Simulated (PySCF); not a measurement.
Predicted microwave data (PBE0-D3(BJ)/def2-SVP geometry optimisation, gas phase in PySCF) for one isomer of C3H6SeSi:

* Rotational constants: A = 3110, B = 2835, C = 1530 MHz
* Dipole components: |μa| = 0.47 D, |μb| = 1.63 D, |μc| = 0.07 D
* Inertial defect: -10.52 u·Å²
* κ: 0.65

Task: Which candidate fits, each taken in the one conformer that was computed?
A. `[CH2:1]=[C:2]1[CH2:3][SiH2:4][Se:5]1` with C1–C2–C3–Si4 -170°, C2–C3–Si4–Se5 -7°, C3–Si4–Se5–C2 6°, C1–C2–Se5–Si4 171°
B. `[CH:1]#[C:2][SiH2:3][CH2:4][SeH:5]` with C2–Si3–C4–Se5 58°, Si3–C4–Se5–H -49°
C. `[CH:1]#[C:2][SiH2:3][Se:4][CH3:5]` with C2–Si3–Se4–C5 -56°

Result: A. It is C=C1C[SiH2][Se]1, an asymmetric top, point group C1. The candidates at the same level (rigid rotor, commonest isotopes):

```json
{"SMILES": "C#C[SiH2]C[SeH]", "A (MHz)": "4051", "B (MHz)": "1262", "C (MHz)": "1012", "μa (D)": "0.80", "μb (D)": "0.06", "μc (D)": "0.69", "Δ (u·Å²)": "-25.66", "point group": "C1", "rotor": "asymmetric top"}
{"SMILES": "C=C1C[SiH2][Se]1", "A (MHz)": "3110", "B (MHz)": "2835", "C (MHz)": "1530", "μa (D)": "0.47", "μb (D)": "1.63", "μc (D)": "0.07", "Δ (u·Å²)": "-10.52", "point group": "C1", "rotor": "asymmetric top"}
{"SMILES": "C#C[SiH2][Se]C", "A (MHz)": "4431", "B (MHz)": "1423", "C (MHz)": "1202", "μa (D)": "0.83", "μb (D)": "1.35", "μc (D)": "0.53", "Δ (u·Å²)": "-48.67", "point group": "C1", "rotor": "asymmetric top"}
```

`C#C[SiH2]C[SeH]` has B 55 % too low; `C#C[SiH2][Se]C` has B 50 % too low. No structure here is proved a minimum.

Run times: 3 timed runs behind this (PBE0-D3(BJ)/def2-SVP geometry optimisation; inputs of 11 atoms) took 28 to 60 s of wall time each, on one thread of Arm Neoverse V2 or Intel Xeon Platinum 8259CL. The hosts were shared, so the times are rough.
